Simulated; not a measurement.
Harmonic frequencies (cm⁻¹) at PBE0-D4/def2-TZVP from the program: 138, 242, 370, 396, 497, 602, 722, 742, 802, 886, 952, 1049, 1127, 1190, 1352, 2312, 3137, 3898.

Each molecule was computed in one conformer, which needn't be the lowest.

Q: Which molecule is it?
A. `O[Si@H]1O[C@H]1F`
B. `FC1O[SiH2]O1`
C. `O[Si]1(F)CO1`
D. `O=CO[SiH2]F`

A: A.

Wall-clock times of runs on species here: PBE0-D4/def2-TZVP vibrational analysis (4 runs), 1.7 to 2.4 min each. They ran on 2 threads of various Arm Neoverse and Intel Xeon processors. Shared hosts; development build.
